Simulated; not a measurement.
Values are calculated unless marked as measured or tabulated.
The mendelevium ion Md+, 100 electrons, occupied as [Rn] 5f12 7s1 7p1 (not the ground configuration).

Level of theory: scalar-relativistic Kohn-Sham, BLYP, spin-polarised, spherical densities, finite nucleus; open shells are filled with parallel spins first (spin-orbit coupling, left out, can overturn this in heavy ions); Fermi nuclear charge, rms radius 5.89 fm (estimated from 0.836 A^(1/3) + 0.57 fm) (a radial shooting solver on a logarithmic mesh with Libxc functionals).

Energy parts (Ry):
total: -71218.4522
kinetic: 87505.5093
electron-nucleus: -183654.5698
Hartree: 26053.9080
exchange-correlation: -1123.2997

Orbitals (lengths in bohr, moments of r in powers of bohr):
| orbital | occ. | eigenvalue (Ry) | <r^4> | <r^2> |
|---|---|---|---|---|
| 1s up | 1 | -10748.15 | 1.170e-07 | 0.0001987 |
| 1s down | 1 | -10748.15 | 1.170e-07 | 0.0001987 |
| 2s up | 1 | -2086.442 | 0.00001524 | 0.002930 |
| 2s down | 1 | -2086.440 | 0.00001524 | 0.002930 |
| 2p up | 3 | -1669.535 | 0.00001546 | 0.002774 |
| 2p down | 3 | -1669.534 | 0.00001546 | 0.002774 |
| 3s up | 1 | -542.7470 | 0.0005362 | 0.01883 |
| 3s down | 1 | -542.7239 | 0.0005362 | 0.01883 |
| 3p up | 3 | -429.4214 | 0.0006936 | 0.02105 |
| 3p down | 3 | -429.3966 | 0.0006935 | 0.02105 |
| 3d up | 5 | -344.8991 | 0.0005439 | 0.01770 |
| 3d down | 5 | -344.8793 | 0.0005438 | 0.01770 |
| 4s up | 1 | -146.1602 | 0.01035 | 0.08520 |
| 4s down | 1 | -146.1448 | 0.01035 | 0.08520 |
| 4p up | 3 | -109.2886 | 0.01517 | 0.1023 |
| 4p down | 3 | -109.2756 | 0.01517 | 0.1023 |
| 4d up | 5 | -77.08525 | 0.01860 | 0.1106 |
| 4d down | 5 | -77.07072 | 0.01859 | 0.1105 |
| 4f up | 7 | -44.72817 | 0.01867 | 0.1041 |
| 4f down | 7 | -44.70564 | 0.01865 | 0.1040 |
| 5s up | 1 | -34.53506 | 0.1664 | 0.3455 |
| 5s down | 1 | -34.46716 | 0.1660 | 0.3451 |
| 5p up | 3 | -22.66683 | 0.2847 | 0.4479 |
| 5p down | 3 | -22.58165 | 0.2841 | 0.4473 |
| 5d up | 5 | -11.58020 | 0.5427 | 0.6017 |
| 5d down | 5 | -11.48346 | 0.5424 | 0.6012 |
| 6s up | 1 | -5.60468 | 3.922 | 1.651 |
| 6s down | 1 | -5.52251 | 3.961 | 1.659 |
| 6p up | 3 | -2.83387 | 10.84 | 2.676 |
| 6p down | 3 | -2.77141 | 10.91 | 2.688 |
| 5f up | 7 | -1.50494 | 3.644 | 1.313 |
| 5f down | 5 | -1.41139 | 3.756 | 1.329 |
| 7s up | 1 | -0.92616 | 190.7 | 11.38 |
| 7s down | 0 | -0.85340 | 188.0 | 11.25 |
| 7p up | 1 | -0.51400 | 653.8 | 21.00 |

The highest occupied level is 7p up at -6.993 eV. The configuration is held as typed, so some empty levels lie below it. Summed over all electrons, <r^2> = 80.71 bohr^2, which gives a Langevin (diamagnetic) susceptibility term of -63.9 x 10^-6 cm^3/mol. The spin density at the nucleus is 432.6 e/bohr^3 (1s 0.9, 2s -1.2, 3s -11.6, 4s 11.2, 5s -36.9, 6s 29.8, 7s 440.5). Spin moment in Bohr magnetons: 4. The electron density at the nucleus is 1.497e+07 e/bohr^3 (large components only).

The calculation behind this took 0.37 s (wall time) on one thread of Intel Xeon Platinum 8375C. The host was shared with other jobs, which can slow a run.
